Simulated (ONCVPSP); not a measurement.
Lu: ONCV pseudisation with PBE, fully relativistic reference atom.

ONCVPSP 4.0.1 was run on this input:

```
# ATOM AND REFERENCE CONFIGURATION
# atsym  z   nc   nv     iexc    psfile
  Lu 71.00    8    6        4      upf
#
#   n    l    f
    1    0    2.00
    2    0    2.00
    2    1    6.00
    3    0    2.00
    3    1    6.00
    3    2   10.00
    4    0    2.00
    4    1    6.00
    4    2   10.00
    4    3   14.00
    5    0    2.00
    5    1    6.00
    5    2    1.00
    6    0    2.00
#
# PSEUDOPOTENTIAL AND OPTIMIZATION
# lmax
    3
#
#   l,   rc,      ep,       ncon, nbas, qcut
    0    2.15    0.00    4    7    5.90
    1    2.25    0.00    5    8    7.30
    2    1.10    0.00    4    8   15.00
    3    0.85    0.00    3    7   21.00
#
# LOCAL POTENTIAL
# lloc, lpopt,  rc(5),   dvloc0
    3    5    0.85    0.00
#
# VANDERBILT-KLEINMAN-BYLANDER PROJECTORs
# l, nproj, debl
    0    2    2.40
    1    2    0.70
    2    2    2.10
    3    0    1.40
#
# MODEL CORE CHARGE
# icmod, fcfact, rcfact
    0    0.00    0.00
#
# LOG DERIVATIVE ANALYSIS
# epsh1, epsh2, depsh
   -9.00    5.00    0.04
#
# OUTPUT GRID
# rlmax, drl
    6.00    0.01
#
# TEST CONFIGURATIONS
# ncnf
    4
# nvcnf
#   n    l    f
    6
    4    2   10.00
    4    3   14.00
    5    0    2.00
    5    1    6.00
    5    2    1.00
    6    0    1.00
#
    6
    4    2   10.00
    4    3   14.00
    5    0    2.00
    5    1    6.00
    5    2    1.00
    6    0    0.00
#
    6
    4    2   10.00
    4    3   14.00
    5    0    2.00
    5    1    6.00
    5    2    0.00
    6    0    0.00
#
    7
    4    2   10.00
    4    3   14.00
    5    0    2.00
    5    1    6.00
    5    2    1.00
    6    0    1.00
    6    1    1.00
#
```

Command:

```bash
oncvpspr.x < Lu.dat > Lu.out
```

Resulting log (shortened: citation, most of the input echo, consistency checks and plot data are left out):

```
ONCVPSP  (Optimized Norm-Conservinng Vanderbilt PSeudopotential)
relativistic version 4.0.1

#   n    l    f        energy (Ha)
    1    0    2.00    -2.3212540D+03
    2    0    2.00    -3.9487895D+02
    2    1    6.00    -3.3578295D+02    -3.7685462D+02
    3    0    2.00    -8.9484129D+01
    3    1    6.00    -7.2760153D+01    -8.1520706D+01
    3    2   10.00    -5.7350016D+01    -5.9262378D+01
    4    0    2.00    -1.7813609D+01
    4    1    6.00    -1.2579406D+01    -1.4572433D+01
    4    2   10.00    -6.8920827D+00    -7.2558850D+00
    4    3   14.00    -3.2782712D-01    -3.8376930D-01
    5    0    2.00    -2.2388687D+00
    5    1    6.00    -1.0918315D+00    -1.3445209D+00
    5    2    1.00    -5.9932637D-02    -7.1585455D-02
    6    0    2.00    -1.7126999D-01

Reference configufation results
  iterations    37
  all-electron total energy (Ha)   -1.45810882D+04

Begin loop to  construct optimized pseudo wave functions
and semi-local pseudopoentials for all angular momenta

Calculating optimized projector #   1

 for l=   0

    Fraction of norm inside rc  0.980818
    Optimizing pswf for qcut=   5.89 a_B^-1,  ecut=  17.36 Ha
    Residual kinetic energy error=  7.88D-07 Ha

    Energy error per electron        Cutoff
         Ha          eV             Ha
         0.01000     0.27211        4.11
         0.00100     0.02721       10.39
         0.00010     0.00272       13.18
         0.00001     0.00027       15.37

Calculating optimized projector #   2

 for l=   0

    Fraction of norm inside rc  0.094320
    Optimizing pswf for qcut=   5.89 a_B^-1,  ecut=  17.36 Ha
    Residual kinetic energy error=  3.38D-06 Ha

    Energy error per electron        Cutoff
         Ha          eV             Ha
         0.01000     0.27211        3.34
         0.00100     0.02721       10.19
         0.00010     0.00272       13.57
         0.00001     0.00027       16.33

WARNING wellstate: negative energy specified for n= 6 l=  1
WARNING scattering state with energy  0.25000000
WARNING will be used for the first projector

   Wellstate for l =  1  n =  6 kap= -2
     eigenvalue =   0.2500
     asymptotic potential =   0.7500
     half-point radius =  3.9168

Calculating optimized projector #   1

 for l=   1

    Fraction of norm inside rc  0.929067
    Optimizing pswf for qcut=   7.31 a_B^-1,  ecut=  26.68 Ha
    Residual kinetic energy error=  2.07D-07 Ha

    Energy error per electron        Cutoff
         Ha          eV             Ha
         0.01000     0.27211        6.65
         0.00100     0.02721       14.45
         0.00010     0.00272       19.23
         0.00001     0.00027       22.38

Calculating optimized projector #   2

 for l=   1

    Fraction of norm inside rc  0.133494
    Optimizing pswf for qcut=   7.31 a_B^-1,  ecut=  26.68 Ha
    Residual kinetic energy error=  2.32D-07 Ha

    Energy error per electron        Cutoff
         Ha          eV             Ha
         0.01000     0.27211        5.93
         0.00100     0.02721       12.65
         0.00010     0.00272       18.61
         0.00001     0.00027       22.23

   Wellstate for l =  1  n =  6 kap=  1
     eigenvalue =  -0.6445

Calculating optimized projector #   1

 for l=   1

    Fraction of norm inside rc  0.958336
    Optimizing pswf for qcut=   7.31 a_B^-1,  ecut=  26.68 Ha
    Residual kinetic energy error=  1.29D-07 Ha

    Energy error per electron        Cutoff
         Ha          eV             Ha
         0.01000     0.27211        8.01
         0.00100     0.02721       10.18
         0.00010     0.00272       16.92
         0.00001     0.00027       21.47

Calculating optimized projector #   2

 for l=   1

    Fraction of norm inside rc  0.151120
    Optimizing pswf for qcut=   7.31 a_B^-1,  ecut=  26.68 Ha
    Residual kinetic energy error=  1.99D-07 Ha

    Energy error per electron        Cutoff
         Ha          eV             Ha
         0.01000     0.27211        6.92
         0.00100     0.02721        9.28
         0.00010     0.00272       16.59
         0.00001     0.00027       21.56

Calculating optimized projector #   1

 for l=   2

    Fraction of norm inside rc  0.983535
    Optimizing pswf for qcut=  15.00 a_B^-1,  ecut= 112.51 Ha
    Residual kinetic energy error=  2.84D-06 Ha

    Energy error per electron        Cutoff
         Ha          eV             Ha
         0.01000     0.27211       79.35
         0.00100     0.02721       91.67
         0.00010     0.00272      100.24
         0.00001     0.00027      108.06

Calculating optimized projector #   2

 for l=   2

    Fraction of norm inside rc  0.039514
    Optimizing pswf for qcut=  15.00 a_B^-1,  ecut= 112.51 Ha
    Residual kinetic energy error=  2.00D-06 Ha

    Energy error per electron        Cutoff
         Ha          eV             Ha
         0.01000     0.27211       65.12
         0.00100     0.02721       82.26
         0.00010     0.00272       95.58
         0.00001     0.00027      105.59

Calculating optimized projector #   1

 for l=   2

    Fraction of norm inside rc  0.986052
    Optimizing pswf for qcut=  15.00 a_B^-1,  ecut= 112.51 Ha
    Residual kinetic energy error=  3.24D-06 Ha

    Energy error per electron        Cutoff
         Ha          eV             Ha
         0.01000     0.27211       79.99
         0.00100     0.02721       92.12
         0.00010     0.00272      100.65
         0.00001     0.00027      108.50

Calculating optimized projector #   2

 for l=   2

    Fraction of norm inside rc  0.047447
    Optimizing pswf for qcut=  15.00 a_B^-1,  ecut= 112.51 Ha
    Residual kinetic energy error=  2.88D-06 Ha

    Energy error per electron        Cutoff
         Ha          eV             Ha
         0.01000     0.27211       67.21
         0.00100     0.02721       84.26
         0.00010     0.00272       97.10
         0.00001     0.00027      107.05

Calculating optimized projector #   1

 for l=   3

    Fraction of norm inside rc  0.716113
    Optimizing pswf for qcut=  21.02 a_B^-1,  ecut= 220.87 Ha
    Residual kinetic energy error=  6.06D-06 Ha

    Energy error per electron        Cutoff
         Ha          eV             Ha
         0.01000     0.27211      157.61
         0.00100     0.02721      179.74
         0.00010     0.00272      197.04
         0.00001     0.00027      215.10

Calculating optimized projector #   1

 for l=   3

    Fraction of norm inside rc  0.729186
    Optimizing pswf for qcut=  21.02 a_B^-1,  ecut= 220.87 Ha
    Residual kinetic energy error=  4.82D-06 Ha

    Energy error per electron        Cutoff
         Ha          eV             Ha
         0.01000     0.27211      157.73
         0.00100     0.02721      179.52
         0.00010     0.00272      196.49
         0.00001     0.00027      212.74

Construct Vanderbilt / Kleinmman-Bylander projectors

B matrix Hermiticity error, ll=  0  kap= -1
   1   2    2.0763D-04

  Orthonormal projector coefficients  4.1419E+01  1.3072E+00

B matrix Hermiticity error, ll=  1  kap= -2
   1   2    1.5037D-04

  Orthonormal projector coefficients  2.6093E+01  8.2527E-01

B matrix Hermiticity error, ll=  1  kap=  1
   1   2    1.8456D-04

  Orthonormal projector coefficients  2.8432E+01  8.3730E-01

B matrix Hermiticity error, ll=  2  kap= -3
   1   2    1.3839D-03

  Orthonormal projector coefficients  2.3567E+01 -7.0008E+00

B matrix Hermiticity error, ll=  2  kap=  2
   1   2    1.5691D-03

  Orthonormal projector coefficients  2.3511E+01 -7.1561E+00

 Orthonormal scalar projector coefficients, l =  1
  2.6839E+01  8.3348E-01  2.7924E-02  1.1143E-03

 Orthonormal spin-orbit projector coefficients, l =  1
 -2.3338E+00  7.3130E-01  6.1814E-02 -2.6391E-02

 Orthonormal scalar projector coefficients, l =  2
  2.3540E+01 -7.0600E+00  2.2902E-03 -1.3279E-04

 Orthonormal spin-orbit projector coefficients, l =  2
 -3.1288E-01  2.8772E-01  1.1170E-01 -2.2339E-03

 Orthonormal scalar projector coefficients, l =  3

 Orthonormal spin-orbit projector coefficients, l =  3

Pseudoatom total energy -688.589330

Diagnostic tests using Vanderbilt-Kleinman-Bylander pseudopotentials
  relativistic with J = L +/- 1/2 projectors

   l  kap   rcore       rmatch      e in        delta e    norm test   slope test

   0  -1   2.1609610   2.2265725  -2.2388687   0.0000011   1.0001590   1.0001439
   0  -1   2.1609610   2.2265725  -0.1712700   0.0000010   1.0000237   1.0000196

   1  -2   2.2533715   2.3217888  -1.0918315   0.0000002   1.0001121   1.0001146
   1   1   2.2533715   2.3217888  -1.3445209   0.0000013   1.0001359   1.0001311
   1  -2   2.2533715   2.3217888   0.2500000   0.0000073   1.0001833   1.0001833
   1   1   2.2533715   2.3217888   0.1977180   0.0000084   1.0001551   1.0001551

   2  -3   1.1057911   1.1393653  -6.8920827  -0.0000230   1.0006708   1.0006783
   2   2   1.1057911   1.1393653  -7.2558850  -0.0000164   1.0007187   1.0006937
   2  -3   1.1057911   1.1393653  -0.0599326   0.0000146   1.0001273   1.0000969
   2   2   1.1057911   1.1393653  -0.0715855   0.0000681   1.0003518   1.0003199

   3  -4   0.8549878   0.8809471  -0.3278271  -0.0236778   1.0030254   0.9887375
   3   3   0.8549878   0.8809471  -0.3837693   0.0322643   0.9958112   1.0145399

Diagnostic tests using Vanderbilt-Kleinman-Bylander pseudopotentials
  relativistic with scalar and spin-orbit non-local projectors

   l  kap   rcore       rmatch      e in        delta e    norm test   slope test

   0  -1   2.1609610   2.2265725  -2.2388687   0.0000011   1.0001590   1.0001439
   0  -1   2.1609610   2.2265725  -0.1712700   0.0000010   1.0000237   1.0000196

   1  -2   2.2533715   2.3217888  -1.0918315  -0.0000982   1.0001610   1.0000979
   1   1   2.2533715   2.3217888  -1.3445209  -0.0001031   1.0001803   1.0001227
   1  -2   2.2533715   2.3217888   0.2500000  -0.0000444   1.0001528   1.0001528
   1   1   2.2533715   2.3217888   0.1977180  -0.0000175   1.0001359   1.0001359

   2  -3   1.1057911   1.1393653  -6.8920827  -0.0010018   1.0008716   1.0007937
   2   2   1.1057911   1.1393653  -7.2558850  -0.0010169   1.0009212   1.0008141
   2  -3   1.1057911   1.1393653  -0.0599326  -0.0000085   0.9999350   1.0000835
   2   2   1.1057911   1.1393653  -0.0715855   0.0000435   1.0001845   1.0003256

   3  -4   0.8549878   0.8809471  -0.3278271  -0.0236778   1.0030254   0.9887375
   3   3   0.8549878   0.8809471  -0.3837693   0.0322643   0.9958112   1.0145399

Ghost test for J = L + 1/2

 Testing for bound ghosts
   n   l    E NL Schr. Eq   E Basis Diag.   E Cutoff

       0                      -32.428835     40.96  WARNING - GHOST(-)
   1   0       -2.238868       -2.229371     40.96
   2   0       -0.171269       -0.150284     40.96

       1                      -18.582335     60.03  WARNING - GHOST(-)
   2   1       -1.091831       -1.090564     60.03

   3   2       -6.892106       -6.892050    284.54
   4   2       -0.059918        0.147860    284.54

 Testing for highly-localized positive-energy ghosts
       l    <radius>/rc     E Basis Diag.   E Cutoff

       0        0.399206        1.594558     40.96  WARNING - GHOST(+)

Ghost test for J = L - 1/2

 Testing for bound ghosts
   n   l    E NL Schr. Eq   E Basis Diag.   E Cutoff

       0                      -32.428835     40.96  WARNING - GHOST(-)
   1   0       -2.238868       -2.229371     40.96
   2   0       -0.171269       -0.150284     40.96

       1                      -15.886227     60.03  WARNING - GHOST(-)
   2   1       -1.344520       -1.342644     60.03

   3   2       -7.255901       -7.255846    284.54
   4   2       -0.071517        0.118462    284.54

 Testing for highly-localized positive-energy ghosts
       l    <radius>/rc     E Basis Diag.   E Cutoff

       0        0.399206        1.594558     40.96  WARNING - GHOST(+)

Test configuration 0

   n   l kap    f        eae           eps        diff
   1   0  -1  2.0000-2321.25399568
   2   0  -1  2.0000 -394.87894584
   2   1  -2  4.0000 -335.78294855
   2   1   1  2.0000 -376.85462257
   3   0  -1  2.0000  -89.48412913
   3   1  -2  4.0000  -72.76015320
   3   1   1  2.0000  -81.52070578
   3   2  -3  6.0000  -57.35001581
   3   2   2  4.0000  -59.26237787
   4   0  -1  2.0000  -17.81360906
   4   1  -2  4.0000  -12.57940568
   4   1   1  2.0000  -14.57243291
   4   2  -3  6.0000   -6.89208265   -6.89210562   -2.30E-05
   4   2   2  4.0000   -7.25588505   -7.25590140   -1.64E-05
   4   3  -4  8.0000   -0.32782712   -0.35150495   -2.37E-02
   4   3   3  6.0000   -0.38376930   -0.35150495    3.23E-02
   5   0  -1  2.0000   -2.23886868   -2.23886754    1.14E-06
   5   1  -2  4.0000   -1.09183148   -1.09183125    2.34E-07
   5   1   1  2.0000   -1.34452092   -1.34451960    1.32E-06
   5   2  -3  0.6000   -0.05993264   -0.05991802    1.46E-05
   5   2   2  0.4000   -0.07158545   -0.07151734    6.81E-05
   6   0  -1  2.0000   -0.17126999   -0.17126900    9.84E-07

    Total energies and differences
      AE_ref= -1.45810882E+04  AE_tst= -1.45810882E+04  dif=  0.00E+00
      PS_ref= -6.88589330E+02  PS_tst= -6.88589330E+02  dif= -9.09E-13
      PSP excitation error=  9.09E-13

Test configuration 1

   n   l kap    f        eae           eps        diff
   1   0  -1  2.0000-2321.50221007
   2   0  -1  2.0000 -395.12561701
   2   1  -2  4.0000 -336.02966918
   2   1   1  2.0000 -377.10145659
   3   0  -1  2.0000  -89.73034922
   3   1  -2  4.0000  -73.00637440
   3   1   1  2.0000  -81.76695569
   3   2  -3  6.0000  -57.59622340
   3   2   2  4.0000  -59.50859386
   4   0  -1  2.0000  -18.05994270
   4   1  -2  4.0000  -12.82577308
   4   1   1  2.0000  -14.81877057
   4   2  -3  6.0000   -7.13841718   -7.13928988   -8.73E-04
   4   2   2  4.0000   -7.50221694   -7.50311018   -8.93E-04
   4   3  -4  8.0000   -0.57406465   -0.59839550   -2.43E-02
   4   3   3  6.0000   -0.63002560   -0.59839551    3.16E-02
   5   0  -1  2.0000   -2.48543109   -2.48562794   -1.97E-04
   5   1  -2  4.0000   -1.33837792   -1.33829199    8.59E-05
   5   1   1  2.0000   -1.59118080   -1.59115344    2.74E-05
   5   2  -3  0.6000   -0.28352433   -0.28344052    8.38E-05
   5   2   2  0.4000   -0.29800785   -0.29785600    1.52E-04
   6   0  -1  1.0000   -0.37516151   -0.37518042   -1.89E-05

    Total energies and differences
      AE_ref= -1.45810882E+04  AE_tst= -1.45808174E+04  dif=  2.71E-01
      PS_ref= -6.88589330E+02  PS_tst= -6.88318528E+02  dif=  2.71E-01
      PSP excitation error=  1.09E-06

Test configuration 2

psatom_r: WARNING lschvkbb convergence error n,l,kap,iter=   4   2  -3

ea(ii),et,emin,emax -6.501633E-02 -7.151797E-02 -7.151797E-02 -7.151797E-02

psatom_r: WARNING lschvkbb convergence error n,l,kap,iter=   3   2  -3

ea(ii),et,emin,emax -6.905922E+00 -6.215329E+00 -6.215329E+00 -6.215329E+00

psatom_r: WARNING lschvkbb convergence error n,l,kap,iter=   4   3  -4

ea(ii),et,emin,emax -3.653023E-01 -3.287721E-01 -3.287721E-01 -3.287721E-01

psatom_r: WARNING lschvkbb convergence error n,l,kap,iter=   1   0  -1

ea(ii),et,emin,emax -2.252662E+00 -2.027396E+00 -2.027396E+00 -2.027396E+00

psatom_r: WARNING lschvkbb convergence error n,l,kap,iter=   2   1  -2

ea(ii),et,emin,emax -1.105525E+00 -9.949727E-01 -9.949727E-01 -9.949727E-01

psatom_r: WARNING lschvkbb convergence error n,l,kap,iter=   4   2  -3

ea(ii),et,emin,emax -6.501633E-02 -5.851470E-02 -5.851470E-02 -5.851470E-02

psatom_r: WARNING lschvkbb convergence error n,l,kap,iter=   2   0  -1

ea(ii),et,emin,emax -1.820061E-01 -1.638055E-01 -1.638055E-01 -1.638055E-01
run_config_r: WARNING for fully non-local PS atom,
 WARNING no output for configuration 3

Test configuration 3

psatom_r: WARNING lschvkbb convergence error n,l,kap,iter=   4   2  -3

ea(ii),et,emin,emax -5.991802E-02 -6.590982E-02 -6.590982E-02 -6.590982E-02

psatom_r: WARNING lschvkbb convergence error n,l,kap,iter=   4   3  -4

ea(ii),et,emin,emax -3.624396E-01 -3.261957E-01 -3.261957E-01 -3.261957E-01

psatom_r: WARNING lschvkbb convergence error n,l,kap,iter=   1   0  -1

ea(ii),et,emin,emax -2.249451E+00 -2.024506E+00 -2.024506E+00 -2.024506E+00

psatom_r: WARNING lschvkbb convergence error n,l,kap,iter=   2   1  -2

ea(ii),et,emin,emax -1.102033E+00 -9.918297E-01 -9.918297E-01 -9.918297E-01

psatom_r: WARNING lschvkbb convergence error n,l,kap,iter=   4   2  -3

ea(ii),et,emin,emax -5.991802E-02 -5.392621E-02 -5.392621E-02 -5.392621E-02

psatom_r: WARNING lschvkbb convergence error n,l,kap,iter=   2   0  -1

ea(ii),et,emin,emax -1.784114E-01 -1.605702E-01 -1.605702E-01 -1.605702E-01
run_config_r: WARNING for fully non-local PS atom,
 WARNING no output for configuration 4

Test configuration 4

   n   l kap    f        eae           eps        diff
   1   0  -1  2.0000-2321.30747664
   2   0  -1  2.0000 -394.93163439
   2   1  -2  4.0000 -335.83563485
   2   1   1  2.0000 -376.90735692
   3   0  -1  2.0000  -89.53658752
   3   1  -2  4.0000  -72.81260848
   3   1   1  2.0000  -81.57317639
   3   2  -3  6.0000  -57.40247590
   3   2   2  4.0000  -59.31484232
   4   0  -1  2.0000  -17.86623056
   4   1  -2  4.0000  -12.63206366
   4   1   1  2.0000  -14.62505803
   4   2  -3  6.0000   -6.94474119   -6.94574943   -1.01E-03
   4   2   2  4.0000   -7.30853575   -7.30957583   -1.04E-03
   4   3  -4  8.0000   -0.38048241   -0.40491141   -2.44E-02
   4   3   3  6.0000   -0.43643879   -0.40491141    3.15E-02
   5   0  -1  2.0000   -2.29213246   -2.29215803   -2.56E-05
   5   1  -2  4.0000   -1.14460265   -1.14442690    1.76E-04
   5   1   1  2.0000   -1.39761050   -1.39746980    1.41E-04
   5   2  -3  0.6000   -0.09912914   -0.09906512    6.40E-05
   5   2   2  0.4000   -0.11211042   -0.11198179    1.29E-04
   6   0  -1  1.0000   -0.20195415   -0.20197480   -2.06E-05
   6   1  -2  0.6667   -0.06891645   -0.06891864   -2.19E-06
   6   1   1  0.3333   -0.08248475   -0.08250964   -2.49E-05

    Total energies and differences
      AE_ref= -1.45810882E+04  AE_tst= -1.45809634E+04  dif=  1.25E-01
      PS_ref= -6.88589330E+02  PS_tst= -6.88464452E+02  dif=  1.25E-01
      PSP excitation error=  5.36E-06
```

Note: ghosts flagged at negative energy: s at -882.4 eV, p3/2 at -505.7 eV, p1/2 at -432.3 eV; GHOST(+) flagged for s at 43.4 eV. A true bound ghost makes a file unfit for plane-wave use. The potential misses its own reference levels by up to 0.9 eV.

The run took about 10 s on one core of a shared server CPU.
